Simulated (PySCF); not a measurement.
**Steps of a relaxation of [Dy(mal)]2+**

[Dy(mal)]2+ (singlet in the valence; each metal's 4f electrons, 9 of them, lie in its core potential, out of spins and levels). PySCF 2.14.0, RKS PBE0, Dy lcecp-1-SVP with ECP55, O def2-SVP, C def2-SVP, H def2-SVP; non-relativistic Hamiltonian with scalar-relativistic core potentials where named; density fitting; no spin-orbit coupling. Origin of the start: template. Columns: position (Å) and force (eV/Å). Energies are counted from the last step; some of the 8 steps are shown. Forces carry noise of the integration grid, about 0.01 to 0.03 eV/Å.

Run from Python with OMP_NUM_THREADS=2. Where DIIS fails, smearing, a level shift and second-order steps follow.
It took 43 s on 2 threads of Arm Neoverse V1, on a shared host, from the converged density of the start.

```xyz
9
step 0  E = 1.963 eV
Dy    0.0000    0.0000   -0.8624     0.00    0.00    5.88
O     1.4000    0.0000    1.1451    -1.27    0.00   -3.49
O    -1.4000    0.0000    1.1451     1.27    0.00   -3.49
C     1.2400    0.0000    2.4051    -0.57    0.00    0.70
C    -1.2400    0.0000    2.4051     0.57    0.00    0.70
C     0.0000    0.0000    3.0651     0.00    0.00   -0.60
H     2.1700    0.0000    3.0051    -0.07    0.00   -0.08
H    -2.1700    0.0000    3.0051     0.07    0.00   -0.08
H     0.0000    0.0000    4.1451     0.00    0.00    0.46
```

```xyz
9
step 2  E = 0.073 eV
Dy    0.0000    0.0000   -0.4808     0.00    0.00   -1.32
O     1.2964    0.0000    1.0484     0.36    0.00    1.81
O    -1.2964    0.0000    1.0484    -0.36    0.00    1.81
C     1.2127    0.0000    2.3718     0.33    0.00   -0.58
C    -1.2127    0.0000    2.3718    -0.33    0.00   -0.58
C     0.0000    0.0000    3.0524     0.00    0.00   -0.09
H     2.1600    0.0000    2.9465    -0.06    0.00   -0.38
H    -2.1600    0.0000    2.9465     0.06    0.00   -0.38
H     0.0000    0.0000    4.1536     0.00    0.00   -0.29
```

```xyz
9
step 5  E = 0.000 eV
Dy    0.0000    0.0000   -0.4958     0.00    0.00   -0.03
O     1.3001    0.0000    1.0780    -0.02    0.00    0.02
O    -1.3001    0.0000    1.0780     0.02    0.00    0.02
C     1.2174    0.0000    2.3785     0.01    0.00    0.00
C    -1.2174    0.0000    2.3785    -0.01    0.00    0.00
C     0.0000    0.0000    3.0542     0.00    0.00    0.01
H     2.1759    0.0000    2.9201     0.00    0.00   -0.01
H    -2.1759    0.0000    2.9201     0.00    0.00   -0.01
H     0.0000    0.0000    4.1470     0.00    0.00    0.00
```

Problem. Where does the relaxation end?

Solution. It converges at step 7 in C2v:
```xyz
9
step 7  E = 0
Dy    0.0000    0.0000   -0.4979
O     1.2971    0.0000    1.0785
O    -1.2971    0.0000    1.0785
C     1.2168    0.0000    2.3790
C    -1.2168    0.0000    2.3790
C     0.0000    0.0000    3.0561
H     2.1766    0.0000    2.9182
H    -2.1766    0.0000    2.9182
H     0.0000    0.0000    4.1489
```

Problem. How did the contacts change?

Solution. 
| contact | start (Å) | end (Å) |
| --- | --- | --- |
| Dy1–O2 (mal) | 2.447 | 2.041 |


An lcecp potential fixes the number of 4f electrons, so in runs with it no electron can move into or out of that shell.
